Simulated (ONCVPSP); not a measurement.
Logarithmic derivatives: zirconium (Zr), ONCV

Zr, optimised norm-conserving Vanderbilt (ONCV), made with ONCVPSP 4.0.1 (PBE, scalar-relativistic). Core [Ar] 3d10, reference 4s2 4p6 4d2 5s1.75 5p0.25. Waves: 4s+5s: rc 1.65 bohr, ncon 4, nbas 8, qcut 5.8 1/bohr, 2 projectors; 4p+5p: rc 2.50 bohr, ncon 4, nbas 9, qcut 5.3 1/bohr, 2 projectors; 4d: rc 1.65 bohr, ncon 4, nbas 9, qcut 6.1 1/bohr, local; f scattering state at 0.16 Ha: rc 2.65 bohr, ncon 3, nbas 7, qcut 4.9 1/bohr, 2 projectors, debl 1.2 Ha. Local part: the d channel. Core correction: none.

The phase is arctan(r·R′/R) of the radial function R(r), unwrapped; energies in Ha, scanned from -4 to 5 Ha. A pole is an energy at which the radial function vanishes at the test radius. The pseudo phase is shifted by a multiple of π to meet the all-electron one at the reference energy, and phase errors are pseudo minus all-electron; the curves can meet again beyond the range given. Levels narrower than the energy grid can be missing from the lists of poles.

Task: For each channel, where are the poles, and over which energies does the pseudopotential scatter like the atom?

Result:

```
channel  radius (bohr)  reference energy (Ha)  poles, all-electron  poles, pseudo  unbroken range about the reference energy with phases within 0.05 rad  phase error 1 Ha above the reference energy (rad)
      s           1.67                  -0.17                -1.11          -1.11                                                              below 2.4                                             +0.001
      p           2.54                  -0.06          -1.10, 2.42    -1.10, 2.43                                                              below 4.4                                             +0.000
      d           1.67                  -0.14                 1.91           1.91                                                        the whole range                                             +0.000
      f           2.70                   0.16           1.48, 4.13     1.48, 4.32                                                              below 2.4                                             +0.000
```

Phases in the s channel:

```tsv
E (Ha)	all-electron	pseudo
-3.98	1.074	1.075
-3.74	0.999	1.000
-3.50	0.886	0.888
-3.26	0.705	0.707
-3.02	0.391	0.393
-2.78	-0.116	-0.115
-2.54	-0.663	-0.662
-2.30	-1.028	-1.028
-2.06	-1.240	-1.240
-1.82	-1.370	-1.370
-1.58	-1.458	-1.458
-1.34	-1.522	-1.522
-1.10	-1.573	-1.572
-0.86	-1.615	-1.615
-0.62	-1.652	-1.652
-0.38	-1.687	-1.687
-0.14	-1.720	-1.720
0.10	-1.754	-1.754
0.34	-1.791	-1.791
0.58	-1.831	-1.831
0.82	-1.877	-1.877
1.06	-1.933	-1.931
1.30	-2.002	-2.000
1.54	-2.094	-2.088
1.78	-2.219	-2.209
2.02	-2.399	-2.378
2.26	-2.660	-2.622
2.50	-3.017	-2.954
2.74	-3.410	-3.332
2.98	-3.742	-3.668
3.22	-3.978	-3.915
3.46	-4.139	-4.087
3.70	-4.252	-4.207
3.94	-4.333	-4.294
4.18	-4.394	-4.359
4.42	-4.442	-4.410
4.66	-4.480	-4.450
4.90	-4.511	-4.483
```

Timing: the ONCVPSP run behind this took 5.2 s (wall time) on one thread (processor not recorded).
